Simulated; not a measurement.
Th XLIII, 48 electrons, occupied as [Kr] 4d10 4f2.

Calculated with a radial shooting solver on a logarithmic mesh with Libxc functionals: scalar-relativistic Kohn-Sham, PBE, spin-unpolarised, spherical densities, point nucleus.

Energy parts (Ry):
| part | energy |
|---|---|
| total | -50744.0212 |
| kinetic | 59567.5917 |
| electron-nucleus | -121625.9989 |
| Hartree | 12074.4837 |
| exchange-correlation | -760.0977 |

Orbitals (lengths in bohr, moments of r in powers of bohr; r(90%) holds 90 % of the orbital's charge):
[
 {"orbital": "1s", "occ.": "2", "eigenvalue (Ry)": "-8220.935", "<r^4>": "2.192e-07", "r(90%)": "0.0260", "<r^2>": "0.0002779"},
 {"orbital": "2s", "occ.": "2", "eigenvalue (Ry)": "-1631.437", "<r^4>": "0.00003037", "r(90%)": "0.0924", "<r^2>": "0.004166"},
 {"orbital": "2p", "occ.": "6", "eigenvalue (Ry)": "-1385.983", "<r^4>": "0.00002714", "r(90%)": "0.0897", "<r^2>": "0.003690"},
 {"orbital": "3s", "occ.": "2", "eigenvalue (Ry)": "-505.8731", "<r^4>": "0.001047", "r(90%)": "0.223", "<r^2>": "0.02641"},
 {"orbital": "3p", "occ.": "6", "eigenvalue (Ry)": "-437.1386", "<r^4>": "0.001218", "r(90%)": "0.232", "<r^2>": "0.02800"},
 {"orbital": "3d", "occ.": "10", "eigenvalue (Ry)": "-376.3996", "<r^4>": "0.0009265", "r(90%)": "0.218", "<r^2>": "0.02319"},
 {"orbital": "4s", "occ.": "2", "eigenvalue (Ry)": "-212.5049", "<r^4>": "0.01737", "r(90%)": "0.447", "<r^2>": "0.1114"},
 {"orbital": "4p", "occ.": "6", "eigenvalue (Ry)": "-188.3207", "<r^4>": "0.02199", "r(90%)": "0.475", "<r^2>": "0.1246"},
 {"orbital": "4d", "occ.": "10", "eigenvalue (Ry)": "-164.5299", "<r^4>": "0.02385", "r(90%)": "0.487", "<r^2>": "0.1273"},
 {"orbital": "4f", "occ.": "2", "eigenvalue (Ry)": "-141.4834", "<r^4>": "0.01910", "r(90%)": "0.464", "<r^2>": "0.1098"}
]

The highest occupied level is 4f at -1925.0 eV. Summed over all electrons, <r^2> = 2.947 bohr^2, which gives a Langevin (diamagnetic) susceptibility term of -2.33 x 10^-6 cm^3/mol.

The run behind this took 0.13 s on one thread (processor not recorded).
